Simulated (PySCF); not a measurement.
One of the candidates below gave these computed data.

All candidates are C4H8Si.

| technique | computed result |
| --- | --- |
| UV, first state | lowest singlet excitation: 5.92 eV (210 nm, f = 0.000) [TDDFT CAM-B3LYP/def2-SVPD] |
| Triplet | lowest triplet excitation (Tamm–Dancoff): 4.91 eV [TDA CAM-B3LYP/def2-SVPD] |
| Dipole | 1.36 D [CAM-B3LYP/def2-SVPD] |
| UV, strongest line | among the 10 lowest singlet transitions: S6 at 7.90 eV (157 nm, f = 0.486) [TDDFT CAM-B3LYP/def2-SVPD] |
| Polarisability | 77.1 au [CAM-B3LYP/def2-SVPD] |
| Rotational structure | rotational constants A, B, C: 12.099, 1.524, 1.400 GHz [PBE0-D3(BJ)/def2-SVP] |

Electronic properties: PySCF, gas phase, density fitting. Levels stand in brackets. Geometry: PBE0-D3(BJ)/def2-SVP; no solvent, vibrations or thermal averaging.

Problem. Which candidate is it?
A. `C=C[SiH]1CC1`
B. `[SiH3]CC1=CC1`
C. `CC#C[SiH2]C`
D. `C=C[C@H]1C[SiH2]1`
E. `C#C[SiH2]CC`

Solution. C. It is `CC#C[SiH2]C`. Numbering: `[CH3:1][C:2]#[C:3][SiH2:4][CH3:5]`. Its formula, C4H8Si, gives 2 degrees of unsaturation: 0 rings and 2 π bonds in the structure found. The optimised geometry has point group Cs and is an asymmetric top.

The others, at the same levels:
- `C=C[C@H]1C[SiH2]1` fails: its computed lowest singlet excitation is 5.64 eV (220 nm, f = 0.292) (against 5.92 eV), lowest triplet excitation (Tamm–Dancoff) is 3.95 eV (against 4.91 eV) and rotational constant A is 8.146 GHz (against 12.099 GHz).
- `C=C[SiH]1CC1` fails: its computed lowest singlet excitation is 5.30 eV (234 nm, f = 0.198) (against 5.92 eV), lowest triplet excitation (Tamm–Dancoff) is 3.71 eV (against 4.91 eV) and strongest line among the 10 lowest singlet transitions is S8 at 7.28 eV (170 nm, f = 0.230) (against S6 at 7.90 eV).
- `C#C[SiH2]CC` fails: its computed static isotropic polarisability is 73.8 au (against 77.1 au), rotational constant A is 6.027 GHz (against 12.099 GHz) and smallest rotational constant is 1.894 GHz (against 1.400 GHz).
- `[SiH3]CC1=CC1` fails: its computed lowest singlet excitation is 6.17 eV (201 nm, f = 0.198) (against 5.92 eV), lowest triplet excitation (Tamm–Dancoff) is 4.07 eV (against 4.91 eV) and static isotropic polarisability is 74.5 au (against 77.1 au).

Each candidate is one conformer, not necessarily the lowest. The conformers computed, where there is a choice (atom-mapped SMILES and torsion angles):
- `[CH2:1]=[CH:2][C@H:3]1[CH2:4][SiH2:5]1`: C1–C2–C3–C4 0°
- `[CH2:1]=[CH:2][SiH:3]1[CH2:4][CH2:5]1`: C1–C2–Si3–C4 -27°
- `[CH:1]#[C:2][SiH2:3][CH2:4][CH3:5]`: C2–Si3–C4–C5 58°
- `[SiH3:1][CH2:2][C:3]1=[CH:4][CH2:5]1`: Si1–C2–C3–C4 -101°

Wall time of the runs with 13 atoms in the input: PBE0-D3(BJ)/def2-SVP geometry optimisation (3 runs), 29 to 70 s each; TDDFT CAM-B3LYP/def2-SVPD (5 runs), 35 to 94 s each. They ran on one thread of various Arm Neoverse processors. The times give a sense of scale, and aren't a controlled comparison. The hosts were shared with other jobs, which can slow a run.
